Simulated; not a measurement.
Spin polarisation of the 7p3 shell in Mc. Start: [Rn] 5f14 6d10 7s2 7p(up 1.5, down 1.5); electrons of 7p are moved from spin down to spin up, other shells keep equal spins. All-electron calculation, scalar-relativistic Kohn-Sham, PBE, spin-polarised, spherical densities, finite nucleus; Fermi nuclear charge, rms radius of each element as measured or else 0.836 A^(1/3) + 0.57 fm. Program: a radial shooting solver on a logarithmic mesh with Libxc functionals.

moment (Bohr magnetons)  E - E(0) (eV)  e(7p up) (eV)  e(7p down) (eV)  7s down minus up (eV)
0                                0.000         -4.227           -4.227                 0.000
0.75                            -0.077         -4.418           -4.005                  0.273
1.5                             -0.309         -4.575           -3.751                  0.548
2.25                            -0.694         -4.699           -3.475                  0.825
3                               -1.232         -4.790           -3.078                  1.102

At moment 3 the spin-polarisation energy is -1.232 eV and the 7p exchange splitting 1.712 eV, that is 0.571 eV per Bohr magneton; E = -I m^2/4 would give I = 0.547 eV.

Run times: 5 timed runs behind this took 0.51 to 0.52 s of wall time each (median 0.51 s), on one thread (processor not recorded).
